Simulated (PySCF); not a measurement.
## Polarisability and C₆ of Po⁻ (polonium, charge -1)

[Xe] 4f14 5d10 6s2 6p5, 2P determinant. Calculation: PySCF 2.14, in aug-cc-pVDZ-PP with ECP60MDF; scalar relativity through the core potential. Coupled (time-dependent) response in atomic units; α is the mean over directions. A double-zeta set is small for polarisabilities.

| method | mean α (bohr³) | α xx, yy, zz | C₆ (like pair) | S(−4) |
| --- | --- | --- | --- | --- |
| UHF | 78.40 | 61.63, 86.79, 86.79 | 1241 | 1707 |
| PBE0 | 86.16 | 67.51, 95.49, 95.49 | 1395 | 2199 |

S(−4) is the Cauchy moment in α(ω) = α(0) + S(−4) ω² + …

Spin-orbit coupling is absent.

α(iu) at PBE0:

```
u (hartree)  α(iu) (bohr³)
          0          86.16
     0.0500          81.21
      0.100          70.68
      0.200          50.69
      0.300          36.63
      0.500          20.54
      0.750          11.49
       1.00          7.254
       1.50          3.618
       2.00          2.154
       3.00          1.011
       5.00         0.3794
```

A single London oscillator, α(iu) = α/(1 + u²/ω²), gives C₆ = (3/4) ω α². Matching the computed C₆ needs ω = 4 × 1395 / (3 × 86.16²) = 0.251 hartree.

For an ion, C₆ is the dispersion term alone; charge-induced terms of lower order in 1/R come first.

The components differ because the open shell of this determinant is not spherical; for a pure term their mean is the scalar polarisability.

Energies and moments cover only the electrons outside the core potential. Spin-orbit coupling, absent here, splits the open shell strongly.
